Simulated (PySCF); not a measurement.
Two species compared at the same levels of theory.

First species: C₂H₁₂O₂Si₄.
SMILES: `C=C[Si@H]([SiH3])O[SiH2]O[SiH3]`

Second species: C₂H₁₂O₂Si₄.
Z-matrix (Å and degrees, GFN2-xTB geometry), rows numbered from 1:
```
C 
C   1  1.3246
Si  2  1.8940  1  124.80
O   3  1.6332  2  107.46  1   166.85
Si  4  1.6137  3  160.85  2    11.15
Si  3  2.2962  2  115.56  1    50.23
O   6  1.6279  3  107.25  2   -64.18
Si  7  1.6129  6  165.83  3    49.76
H   1  1.0800  2  122.78  3  -179.67
H   1  1.0790  2  121.52  3     0.50
H   2  1.0856  1  118.17  3   179.11
H   3  1.4791  2  106.51  1   -82.73
H   5  1.4623  4  108.51  3    61.14
H   5  1.4602  4  104.52  3  -178.65
H   5  1.4630  4  107.62  3   -59.00
H   6  1.4740  3  116.81  2    53.13
H   6  1.4715  3  116.81  2  -178.94
H   8  1.4595  7  105.98  6   164.43
H   8  1.4644  7  106.93  6   -75.74
H   8  1.4627  7  107.91  6    44.17
```

Levels: PBE0/pcSseg-1 for dipole moment, HOMO energy, LUMO energy and HOMO–LUMO gap; GFN2-xTB for rotational constant A and rotational constant C. Geometries: GFN2-xTB. All species are isolated and taken at one optimised geometry, non-relativistic unless stated; the electronic structure was computed with PySCF and density fitting.

Dipoles, sizes and rotational constants follow the conformer. The torsions of the flexible species, by atom-mapped SMILES:
- `[CH2:1]=[CH:2][Si@H:3]([SiH3:4])[O:5][SiH2:6][O:7][SiH3:8]`: C1–C2–Si3–Si4 -40°, C2–Si3–O5–Si6 -176°, Si3–O5–Si6–O7 -5°, O5–Si6–O7–Si8 13°
- `[CH2:1]=[CH:2][Si@H:3]([O:4][SiH3:5])[SiH2:6][O:7][SiH3:8]`: C1–C2–Si3–O4 167°, C2–Si3–O4–Si5 11°, C2–Si3–Si6–O7 -64°

Values for the first species:

* Dipole moment: 0.66 D
* HOMO energy: -7.77 eV
* LUMO energy: -0.56 eV
* HOMO–LUMO gap: 7.21 eV
* Rotational constant A: 1.527 GHz
* Rotational constant C: 0.449 GHz

Question: Estimate the same properties for the second species, and the change in each.

Answer: 
```tsv
property	first	second	second less first
dipole moment	0.66 D	1.06 D	+0.40 D
HOMO energy	-7.77 eV	-7.45 eV	+0.32 eV
LUMO energy	-0.56 eV	-0.84 eV	-0.28 eV
HOMO–LUMO gap	7.21 eV	6.61 eV	-0.60 eV
rotational constant A	1.527 GHz	1.872 GHz	+0.345 GHz
rotational constant C	0.449 GHz	0.389 GHz	-0.060 GHz
```

On the first: The dipole matches unit charges of opposite sign 0.14 Å apart (1 e·Å = 4.8032 D). A dipole of 0.66 D is allowed in C1, and pure rotational transitions are dipole-allowed.

On the second: The dipole matches unit charges of opposite sign 0.22 Å apart (1 e·Å = 4.8032 D).

Timing: of two timed runs behind this (PBE0/pcSseg-1 NMR shielding; inputs of 20 atoms), the shorter took 44 s of wall time and the longer 80 s, on one thread of Arm Neoverse V1 or Arm Neoverse V2. The hosts were shared with other jobs.
